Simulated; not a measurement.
Exchange energies: the exact (Fock) value of the Kohn-Sham orbitals and density-functional approximations, as 100 (|E| - |E exact|)/|E exact|, negative where the magnitude is too small. Species: Cn [Rn] 5f14 6d10 7s2; Lu+ [Xe] 4f14 6s2; Eu+ [Xe] 4f7 6s1; Rh4+ [Kr] 4d5. Calculated with a radial shooting solver on a logarithmic mesh with Libxc functionals: non-relativistic Kohn-Sham, PBE, spin-polarised, spherical densities, point nucleus. Every spin shell is full or empty, so the densities are truly spherical. Functionals are evaluated on that one density, not self-consistently.

| functional | Cn | Lu+ | Eu+ | Rh4+ |
|---|---|---|---|---|
| exact (hartree) | -595.266 | -282.260 | -230.205 | -132.618 |
| LDA | -3.28 | -3.81 | -4.20 | -5.15 |
| PBE | -0.35 | -0.12 | -0.24 | -0.48 |
| PBEsol | -1.59 | -1.67 | -1.90 | -2.41 |
| RPBE | -0.26 | +0.02 | -0.09 | -0.26 |
| PW91 | +0.01 | +0.28 | +0.17 | -0.06 |
| PW86 | -0.52 | -0.10 | -0.14 | -0.18 |
| WC | -0.56 | -0.43 | -0.60 | -0.96 |
| AM05 | -3.14 | -3.59 | -3.94 | -4.77 |
| EV93 | -0.62 | -0.24 | -0.28 | -0.24 |
| APBE | +0.15 | +0.51 | +0.43 | +0.29 |
| TPSS | -0.52 | -0.17 | -0.23 | -0.28 |
| revTPSS | -0.90 | -0.69 | -0.79 | -0.93 |
| r2SCAN | -0.27 | +0.01 | -0.04 | -0.10 |
| MS2 | -0.71 | -0.44 | -0.50 | -0.57 |
| MVS | 0.00 | +0.21 | +0.16 | +0.04 |

Run times: 4 timed runs behind this took 0.41 to 0.77 s of wall time each, on one thread of Intel Xeon Platinum 8259CL. The hosts were shared with other jobs.
